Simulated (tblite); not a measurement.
Parent: `[SiH3:1][S:2][C@H:3]1[CH2:4][C:5]12[CH2:6][CH2:7]2` with Si1–S2–C3–C4 -159°, C5H10SSi.

Structures optimised with GFN2-xTB, isolated species. One conformer each, not checked by frequencies here.

```
coordinate of the parent    value
                  Si1–S2  2.139 Å
                   S2–C3  1.806 Å
                   C3–C4  1.512 Å
                   C4–C5  1.480 Å
                   C5–C6  1.480 Å
                   C6–C7  1.512 Å
                   C3–C5  1.476 Å
                   C5–C7  1.478 Å
               Si1–S2–C3    99.5°
                S2–C3–C4   118.2°
                S2–C3–C5   120.2°
                C4–C3–C5    59.4°
                C3–C4–C5    59.1°
                C4–C5–C6   138.4°
                C4–C5–C7   137.0°
                C6–C5–C7    61.5°
                C3–C5–C4    61.5°
                C3–C5–C6   137.3°
                C3–C5–C7   137.6°
                C5–C6–C7    59.2°
                C5–C7–C6    59.3°
```

Problem. How does the shared frame change in `[F:1][CH2:2][C@@H:3]1[CH2:4][C@@:5]12[CH2:6][C@@H:7]2[S:8][SiH3:9]` with F1–C2–C3–C4 151°, C6–C7–S8–Si9 -159°, C6H11FSSi? Atoms pair as Si1 = Si9, S2 = S8, C3 = C7, C4 = C6, C5 = C5, C6 = C3, C7 = C4 (parent first).

Solution. 
| parent | relative | value in the relative | change |
| --- | --- | --- | --- |
| Si1–S2 | Si9–S8 | 2.141 Å | +0.002 |
| S2–C3 | S8–C7 | 1.806 Å | 0.000 |
| C3–C4 | C7–C6 | 1.511 Å | -0.001 |
| C4–C5 | C6–C5 | 1.479 Å | -0.001 |
| C5–C6 | C5–C3 | 1.485 Å | +0.005 |
| C6–C7 | C3–C4 | 1.515 Å | +0.003 |
| C3–C5 | C7–C5 | 1.476 Å | 0.000 |
| C5–C7 | C5–C4 | 1.478 Å | 0.000 |
| Si1–S2–C3 | Si9–S8–C7 | 100.0° | +0.5 |
| S2–C3–C4 | S8–C7–C6 | 118.3° | +0.1 |
| S2–C3–C5 | S8–C7–C5 | 120.2° | 0.0 |
| C4–C3–C5 | C6–C7–C5 | 59.4° | 0.0 |
| C3–C4–C5 | C7–C6–C5 | 59.1° | 0.0 |
| C4–C5–C6 | C6–C5–C3 | 138.6° | +0.2 |
| C4–C5–C7 | C6–C5–C4 | 138.0° | +1.0 |
| C6–C5–C7 | C3–C5–C4 | 61.5° | 0.0 |
| C3–C5–C4 | C7–C5–C6 | 61.5° | 0.0 |
| C3–C5–C6 | C7–C5–C3 | 136.2° | -1.1 |
| C3–C5–C7 | C7–C5–C4 | 137.6° | 0.0 |
| C5–C6–C7 | C5–C3–C4 | 59.0° | -0.2 |
| C5–C7–C6 | C5–C4–C3 | 59.5° | +0.2 |

Of the parent's bonds, C5–C6 changes most (+0.005 Å). Bonds of the relative outside the shared frame: F1–C2 1.378, C2–C3 1.506 Å. Point group C1 → C1.

Problem. How does the shared frame change in `[CH:1]#[C:2][C@@H:3]1[CH2:4][C@:5]12[CH2:6][C@H:7]2[S:8][SiH3:9]` with C6–C7–S8–Si9 -77°, C7H10SSi? Atoms pair as Si1 = Si9, S2 = S8, C3 = C7, C4 = C6, C5 = C5, C6 = C3, C7 = C4 (parent first).

Solution. 
| parent | relative | value in the relative | change |
| --- | --- | --- | --- |
| Si1–S2 | Si9–S8 | 2.141 Å | +0.002 |
| S2–C3 | S8–C7 | 1.806 Å | 0.000 |
| C3–C4 | C7–C6 | 1.514 Å | +0.002 |
| C4–C5 | C6–C5 | 1.479 Å | -0.001 |
| C5–C6 | C5–C3 | 1.490 Å | +0.010 |
| C6–C7 | C3–C4 | 1.522 Å | +0.010 |
| C3–C5 | C7–C5 | 1.474 Å | -0.002 |
| C5–C7 | C5–C4 | 1.475 Å | -0.003 |
| Si1–S2–C3 | Si9–S8–C7 | 99.4° | -0.1 |
| S2–C3–C4 | S8–C7–C6 | 119.5° | +1.3 |
| S2–C3–C5 | S8–C7–C5 | 118.9° | -1.3 |
| C4–C3–C5 | C6–C7–C5 | 59.3° | -0.1 |
| C3–C4–C5 | C7–C6–C5 | 59.0° | -0.1 |
| C4–C5–C6 | C6–C5–C3 | 137.7° | -0.7 |
| C4–C5–C7 | C6–C5–C4 | 137.4° | +0.4 |
| C6–C5–C7 | C3–C5–C4 | 61.8° | +0.3 |
| C3–C5–C4 | C7–C5–C6 | 61.7° | +0.2 |
| C3–C5–C6 | C7–C5–C3 | 136.8° | -0.5 |
| C3–C5–C7 | C7–C5–C4 | 138.0° | +0.4 |
| C5–C6–C7 | C5–C3–C4 | 58.6° | -0.6 |
| C5–C7–C6 | C5–C4–C3 | 59.6° | +0.3 |

Of the parent's bonds, C5–C6 and C6–C7 change most and about equally (+0.010 Å). Bonds of the relative outside the shared frame: C1≡C2 1.198, C2–C3 1.428 Å. Point group C1 → C1.

Problem. How does the shared frame change in `[OH:1][C@@H:2]1[CH2:3][C@@:4]12[CH2:5][C@H:6]2[S:7][SiH3:8]` with H–O1–C2–C3 71°, C5–C6–S7–Si8 -75°, C5H10OSSi? Atoms pair as Si1 = Si8, S2 = S7, C3 = C6, C4 = C5, C5 = C4, C6 = C3, C7 = C2 (parent first).

Solution. 
| parent | relative | value in the relative | change |
| --- | --- | --- | --- |
| Si1–S2 | Si8–S7 | 2.142 Å | +0.003 |
| S2–C3 | S7–C6 | 1.809 Å | +0.003 |
| C3–C4 | C6–C5 | 1.513 Å | +0.001 |
| C4–C5 | C5–C4 | 1.481 Å | +0.001 |
| C5–C6 | C4–C3 | 1.487 Å | +0.007 |
| C6–C7 | C3–C2 | 1.522 Å | +0.010 |
| C3–C5 | C6–C4 | 1.476 Å | 0.000 |
| C5–C7 | C4–C2 | 1.478 Å | 0.000 |
| Si1–S2–C3 | Si8–S7–C6 | 99.9° | +0.4 |
| S2–C3–C4 | S7–C6–C5 | 120.2° | +2.0 |
| S2–C3–C5 | S7–C6–C4 | 119.4° | -0.8 |
| C4–C3–C5 | C5–C6–C4 | 59.4° | 0.0 |
| C3–C4–C5 | C6–C5–C4 | 59.1° | 0.0 |
| C4–C5–C6 | C5–C4–C3 | 139.5° | +1.1 |
| C4–C5–C7 | C5–C4–C2 | 138.5° | +1.5 |
| C6–C5–C7 | C3–C4–C2 | 61.8° | +0.3 |
| C3–C5–C4 | C6–C4–C5 | 61.5° | 0.0 |
| C3–C5–C6 | C6–C4–C3 | 135.3° | -2.0 |
| C3–C5–C7 | C6–C4–C2 | 136.7° | -0.9 |
| C5–C6–C7 | C4–C3–C2 | 58.8° | -0.4 |
| C5–C7–C6 | C4–C2–C3 | 59.4° | +0.1 |

Of the parent's bonds, C6–C7 changes most (+0.010 Å). Bonds of the relative outside the shared frame: O1–C2 1.385 Å. Point group C1 → C1.

Problem. How does the shared frame change in `[SiH3:1][CH2:2][C@@H:3]1[CH2:4][C@@:5]12[CH2:6][C@@H:7]2[S:8][SiH3:9]` with Si1–C2–C3–C4 157°, C6–C7–S8–Si9 -156°, C6H14SSi2? Atoms pair as Si1 = Si9, S2 = S8, C3 = C7, C4 = C6, C5 = C5, C6 = C3, C7 = C4 (parent first).

Solution. 
```
   parent   relative  value in the relative  change
   Si1–S2     Si9–S8                2.139 Å   0.000
    S2–C3      S8–C7                1.806 Å   0.000
    C3–C4      C7–C6                1.511 Å  -0.001
    C4–C5      C6–C5                1.480 Å   0.000
    C5–C6      C5–C3                1.481 Å  +0.001
    C6–C7      C3–C4                1.516 Å  +0.004
    C3–C5      C7–C5                1.475 Å  -0.001
    C5–C7      C5–C4                1.481 Å  +0.003
Si1–S2–C3  Si9–S8–C7                  99.5°     0.0
 S2–C3–C4   S8–C7–C6                 118.7°    +0.5
 S2–C3–C5   S8–C7–C5                 120.5°    +0.3
 C4–C3–C5   C6–C7–C5                  59.4°     0.0
 C3–C4–C5   C7–C6–C5                  59.1°     0.0
 C4–C5–C6   C6–C5–C3                 139.4°    +1.0
 C4–C5–C7   C6–C5–C4                 136.9°    -0.1
 C6–C5–C7   C3–C5–C4                  61.6°    +0.1
 C3–C5–C4   C7–C5–C6                  61.5°     0.0
 C3–C5–C6   C7–C5–C3                 137.0°    -0.3
 C3–C5–C7   C7–C5–C4                 137.0°    -0.6
 C5–C6–C7   C5–C3–C4                  59.2°     0.0
 C5–C7–C6   C5–C4–C3                  59.2°    -0.1
```

Of the parent's bonds, C6–C7 and C5–C7 change most and about equally (+0.003 to +0.004 Å). Bonds of the relative outside the shared frame: Si1–C2 1.904, C2–C3 1.510 Å. Point group C1 → C1.

Problem. How does the shared frame change in `[OH:1][CH2:2][C@@H:3]1[CH2:4][C@:5]12[CH2:6][C@H:7]2[S:8][SiH3:9]` with H–O1–C2–C3 56°, O1–C2–C3–C4 -86°, C6–C7–S8–Si9 160°, C6H12OSSi? Atoms pair as Si1 = Si9, S2 = S8, C3 = C7, C4 = C6, C5 = C5, C6 = C3, C7 = C4 (parent first).

Solution. 
```tsv
parent	relative	value in the relative	change
Si1–S2	Si9–S8	2.140 Å	+0.001
S2–C3	S8–C7	1.806 Å	0.000
C3–C4	C7–C6	1.512 Å	0.000
C4–C5	C6–C5	1.480 Å	0.000
C5–C6	C5–C3	1.481 Å	+0.001
C6–C7	C3–C4	1.517 Å	+0.005
C3–C5	C7–C5	1.476 Å	0.000
C5–C7	C5–C4	1.480 Å	+0.002
Si1–S2–C3	Si9–S8–C7	99.7°	+0.2
S2–C3–C4	S8–C7–C6	118.1°	-0.1
S2–C3–C5	S8–C7–C5	120.0°	-0.2
C4–C3–C5	C6–C7–C5	59.4°	0.0
C3–C4–C5	C7–C6–C5	59.1°	0.0
C4–C5–C6	C6–C5–C3	137.8°	-0.6
C4–C5–C7	C6–C5–C4	136.8°	-0.2
C6–C5–C7	C3–C5–C4	61.6°	+0.1
C3–C5–C4	C7–C5–C6	61.5°	0.0
C3–C5–C6	C7–C5–C3	137.8°	+0.5
C3–C5–C7	C7–C5–C4	137.9°	+0.3
C5–C6–C7	C5–C3–C4	59.1°	-0.1
C5–C7–C6	C5–C4–C3	59.2°	-0.1
```

Of the parent's bonds, C6–C7 changes most (+0.005 Å). Bonds of the relative outside the shared frame: O1–C2 1.409, C2–C3 1.514 Å. Point group C1 → C1.

These are computed values.

Timing: 6 timed runs behind this (GFN2-xTB geometry optimisation; inputs of 17 to 23 atoms) took 0.47 to 2.6 s of wall time each (median 1.3 s), on one thread of Arm Neoverse N1 or Arm Neoverse V1. The hosts were shared, so the times are rough.
